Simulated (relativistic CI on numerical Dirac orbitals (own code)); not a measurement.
**Forbidden transitions in Ds⁶⁴⁺**

Method of calculation: Dirac-Coulomb-Breit CI, orbitals from a KLI potential per configuration, a model potential for QED, unscaled Slater integrals (own radial code, finite nucleus).

Configuration list (outside the closed core [Ar] 3d10): 4s2 4p6 4d10, 4s2 4p6 4d9 4f, 4s2 4p5 4d10 4f, 4s 4p6 4d10 4f, 4s2 4p6 4d9 5s, 4s2 4p6 4d9 5p, 4s2 4p6 4d9 5d, 4s2 4p5 4d10 5s, 4p6 4d10 4f2, 4p6 4d9 4f3, 4p5 4d10 4f3, 4p6 4d9 4f2 5s, 4p6 4d9 4f2 5p, 4p6 4d9 4f2 5d. Double excitations out of closed p, d and f shells are left out; levels of such configurations are missing from the list, as are those of other unlisted configurations, and high levels can miss mixing partners. These lack a partner that the ground configuration has and come out too high: 4s2 4p5 4d10 5s.

```tsv
λ vac (nm)	Lower	Upper	Type	A (s⁻¹)	E lower (10³ cm⁻¹)	E upper (10³ cm⁻¹)
0.32784	4s2 4p6 4d9 4f 3H°_6 [8]	4p6 4d9 4f3 3K°_8 [158]	E2	2.23e+06	3370.1	33873.2
0.32828	4s2 4p6 4d9 4f 3F°_4 [10]	4p6 4d9 4f3 3H°_6 [164]	E2	5.88e+06	3444.9	33907.1
0.32842	4s2 4p6 4d9 4f 3G°_5 [11]	4p6 4d9 4f3 3I°_7 [165]	E2	6.61e+06	3469.3	33918.4
0.32868	4s2 4p6 4d9 4f 3H°_6 [8]	4p6 4d9 4f3 1L°_8 [138]	E2	2.76e+06	3370.1	33794.8
0.32913	4s2 4p6 4d9 4f 3H°_6 [8]	4p6 4d9 4f3 3L°_8 [130]	E2	4.13e+06	3370.1	33753.4
0.32983	4s2 4p6 4d9 4f 3H°_5 [4]	4p6 4d9 4f3 3L°_7 [93]	E2	5.52e+06	3053.1	33371.4
0.33005	4s2 4p6 4d9 4f 3H°_6 [8]	4p6 4d9 4f3 5L°_8 [107]	E2	1.35e+06	3370.1	33668.7
0.33050	4s2 4p6 4d9 4f 3G°_4 [7]	4p6 4d9 4f3 3K°_6 [94]	E2	4.39e+06	3115.5	33372.5
0.93227	4s2 4p6 4d10 1S_0 [1]	4s2 4p6 4d9 5s 3D_2 [35]	E2	7.48e+09	0.0	10726.5
1.0389	4s2 4p6 4d10 1S_0 [1]	4s2 4p6 4d9 5s 1D_2 [31]	E2	7.93e+09	0.0	9626.0
1.3406	4s2 4p6 4d9 4f 3H°_4 [14]	4s2 4p6 4d9 5p 3F°_2 [36]	E2	1.76e+09	4138.7	11598.3
1.3428	4s2 4p6 4d9 4f 3H°_5 [4]	4s2 4p6 4d9 5p 3F°_3 [33]	E2	1.52e+09	3053.1	10500.4
8.6032	4s2 4p6 4d9 4f 3P°_1 [3]	4s2 4p6 4d9 4f 3F°_2 [15]	M1	2.62e+06	3010.2	4172.6
8.6106	4s2 4p6 4d9 4f 1D°_2 [9]	4s2 4p6 4d9 4f 3F°_3 [19]	M1	4.26e+06	3387.3	4548.7
8.7920	4s2 4p6 4d9 4f 3F°_3 [6]	4s2 4p6 4d9 4f 3G°_3 [16]	M1	6.32e+06	3108.2	4245.6
8.8096	4s2 4p6 4d9 4f 3H°_6 [8]	4s2 4p6 4d9 4f 3H°_5 [18]	M1	1.74e+07	3370.1	4505.2
8.8490	4s2 4p6 4d9 4f 3G°_4 [7]	4s2 4p6 4d9 4f 3G°_3 [16]	M1	1.39e+07	3115.5	4245.6
8.9375	4s2 4p6 4d9 4f 3F°_4 [10]	4s2 4p6 4d9 4f 3G°_4 [20]	M1	7.13e+06	3444.9	4563.8
9.0601	4s2 4p6 4d9 4f 3F°_4 [10]	4s2 4p6 4d9 4f 3F°_3 [19]	M1	8.40e+06	3444.9	4548.7
9.0661	4s2 4p6 4d9 4f 3D°_2 [5]	4s2 4p6 4d9 4f 3F°_2 [15]	M1	8.25e+06	3069.6	4172.6
9.1369	4s2 4p6 4d9 4f 3G°_5 [11]	4s2 4p6 4d9 4f 3G°_4 [20]	M1	1.22e+07	3469.3	4563.8
9.1802	4s2 4p6 4d9 5s 1D_2 [31]	4s2 4p6 4d9 5s 3D_1 [34]	M1	2.12e+07	9626.0	10715.3
9.2121	4s2 4p6 4d9 4f 3H°_5 [4]	4s2 4p6 4d9 4f 3H°_4 [14]	M1	1.66e+07	3053.1	4138.7
9.3203	4s2 4p6 4d9 4f 1D°_2 [9]	4s2 4p6 4d9 4f 3P°_2 [17]	M1	8.41e+06	3387.3	4460.2
9.3491	4s2 4p6 4d9 4f 3D°_3 [12]	4s2 4p6 4d9 4f 3F°_3 [19]	M1	8.44e+06	3479.0	4548.7
9.3952	4s2 4p6 4d9 4f 3F°_3 [6]	4s2 4p6 4d9 4f 3F°_2 [15]	M1	9.59e+06	3108.2	4172.6
9.6539	4s2 4p6 4d9 4f 3G°_5 [11]	4s2 4p6 4d9 4f 3H°_5 [18]	M1	3.65e+06	3469.3	4505.2
9.7740	4s2 4p6 4d9 4f 3G°_4 [7]	4s2 4p6 4d9 4f 3H°_4 [14]	M1	3.17e+06	3115.5	4138.7
10.192	4s2 4p6 4d9 4f 3D°_3 [12]	4s2 4p6 4d9 4f 3P°_2 [17]	M1	3.69e+06	3479.0	4460.2
12.038	4s2 4p6 4d9 4f 3D°_1 [13]	4s2 4p6 4d9 4f 3P°_2 [17]	M1	7.09e+06	3629.5	4460.2
```

Terms are leading LS components. Brackets give the number of a level in order of energy, since labels repeat. The list gives strong lines, with weight on those to low levels, among the lowest 200 of 2548 levels, so that lines to higher ones, which can be the strongest, are missing. Levels whose partners in the same complex of configurations lie outside the list can be far off, and so can their lines. Rates are taken at the computed energies, electric ones in the length gauge.

At this charge energies of transitions that change n are usually good to better than 1 %, and those within a shell (Δn = 0) to a few per cent.

From the table, what is the radiative lifetime of 4s2 4p6 4d9 4f 3F°_2?

The listed rates from this level add up to about 2.05e+07 s⁻¹, 99 % of its decay; with all channels τ = 4.84e-08 s.

LS names give the leading component of a level, which can be under half, so a name can repeat, a term be missing and a line seem to break the LS rules.

Time and hardware: the calculation behind this needed 3.5 s (wall time) on one thread of Arm Neoverse N1. The host was shared with other jobs, which can slow a run.
